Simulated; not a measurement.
Reaction (formal exchange of groups at the In–C bond): `C=[C](I)[In]([OH])[Cl]` + CH₃SH → `[OH][In]([SH])[Cl]` + `C=C(C)I`

Isolated molecules relaxed with PBE0-D4/def2-TZVP; ΔE leaves out vibrations. CCSD(T)/CBS is the MP2 limit (def2-TZVPP, def2-QZVPP) plus CCSD(T) − MP2 in def2-TZVPP, frozen cores. This one scheme is used for every species. Functionals use def2-TZVPP. B3LYP here is the variant with VWN-RPA as its local correlation; programs differ in this. Elements past krypton have def2 core potentials. For I, In outer-core shells are correlated without core-valence functions, which leaves a few kJ/mol of doubt a bond. Each species was taken in one conformer, which may not be the lowest.

```json
{"level": "PBE-D4", "ΔE (kJ/mol)": "-122.6", "difference from CCSD(T)/CBS": "-2.6"}
{"level": "r2SCAN-D4", "ΔE (kJ/mol)": "-128.1", "difference from CCSD(T)/CBS": "-8.1"}
{"level": "PBE0-D4", "ΔE (kJ/mol)": "-126.9", "difference from CCSD(T)/CBS": "-6.9"}
{"level": "B3LYP-D4", "ΔE (kJ/mol)": "-123.7", "difference from CCSD(T)/CBS": "-3.7"}
{"level": "ωB97X-V", "ΔE (kJ/mol)": "-123.0", "difference from CCSD(T)/CBS": "-3.0"}
{"level": "ωB97M-V", "ΔE (kJ/mol)": "-123.8", "difference from CCSD(T)/CBS": "-3.8"}
{"level": "B2PLYP", "ΔE (kJ/mol)": "-123.7", "difference from CCSD(T)/CBS": "-3.7"}
{"level": "PBE", "ΔE (kJ/mol)": "-124.0", "difference from CCSD(T)/CBS": "-4.0"}
{"level": "r2SCAN", "ΔE (kJ/mol)": "-128.6", "difference from CCSD(T)/CBS": "-8.6"}
{"level": "PBE0", "ΔE (kJ/mol)": "-128.3", "difference from CCSD(T)/CBS": "-8.3"}
{"level": "B3LYP", "ΔE (kJ/mol)": "-126.1", "difference from CCSD(T)/CBS": "-6.1"}
{"level": "HF/def2-TZVPP", "ΔE (kJ/mol)": "-132.7", "difference from CCSD(T)/CBS": "-12.7"}
{"level": "MP2/def2-TZVPP", "ΔE (kJ/mol)": "-121.1", "difference from CCSD(T)/CBS": "-1.1"}
{"level": "SCS-MP2/def2-TZVPP", "ΔE (kJ/mol)": "-119.4", "difference from CCSD(T)/CBS": "0.6"}
{"level": "CCSD/def2-TZVPP", "ΔE (kJ/mol)": "-121.6", "difference from CCSD(T)/CBS": "-1.6"}
{"level": "CCSD(T)/def2-TZVPP", "ΔE (kJ/mol)": "-119.3", "difference from CCSD(T)/CBS": "0.7"}
{"level": "HF/def2-QZVPP", "ΔE (kJ/mol)": "-131.7", "difference from CCSD(T)/CBS": "-11.7"}
{"level": "MP2/def2-QZVPP", "ΔE (kJ/mol)": "-121.1", "difference from CCSD(T)/CBS": "-1.1"}
{"level": "SCS-MP2/def2-QZVPP", "ΔE (kJ/mol)": "-119.6", "difference from CCSD(T)/CBS": "0.4"}
{"level": "HF/CBS(def2)", "ΔE (kJ/mol)": "-131.6", "difference from CCSD(T)/CBS": "-11.6"}
{"level": "MP2/CBS(def2)", "ΔE (kJ/mol)": "-121.8", "difference from CCSD(T)/CBS": "-1.8"}
{"level": "CCSD/CBS(def2)", "ΔE (kJ/mol)": "-122.3", "difference from CCSD(T)/CBS": "-2.3"}
{"level": "CCSD(T)/CBS", "ΔE (kJ/mol)": "-120.0", "difference from CCSD(T)/CBS": "0"}
```

Largest T1 diagnostic among the species: 0.015.

In def2-TZVPP, CCSD(T) changes the Hartree–Fock value by +13.4 kJ/mol (the triples alone add +2.3 kJ/mol) and MP2 changes it by +11.6 kJ/mol. From PBE to PBE0 (25 % exact exchange), in def2-TZVPP and without D4, ΔE moves by −4.3 kJ/mol.

CCSD(T)/CBS has its own doubt, a few kJ/mol and more with outer-core shells, so smaller differences from it don't rank the levels.

Wall times of runs on species here (6 to 9 atoms): B97M-V/def2-TZVPP single point (2 runs), 0.9 to 2.7 s each on 2 to 4 threads, plus one NVIDIA H100 GPU for one of the runs; PBE0-D4/def2-TZVPP single point (4 runs), 0.35 to 4 s each on 2 to 4 threads, plus one NVIDIA H100 GPU for one of the runs; r2SCAN-D4/def2-TZVPP single point (4 runs), 0.65 to 6 s each on 2 to 4 threads, plus one NVIDIA H100 GPU for one of the runs; CCSD(T)/def2-TZVPP single point (4 runs), 1.4 s to 1.9 min each on 2 to 4 threads, plus one NVIDIA H100 GPU for 2 of the runs; CCSD(T)/def2-QZVPP single point (2 runs), 14 s each on 2 to 4 threads, plus one NVIDIA H100 GPU for one of the runs; PBE0-D4/def2-TZVP vibrational analysis (2 runs), 7.5 to 71 s each on 2 to 4 threads, plus one NVIDIA H100 GPU for one of the runs. They ran on various AMD EPYC, Arm Neoverse and Intel Xeon processors. The hosts and some GPUs were shared, so the times are rough. The program was a development build.
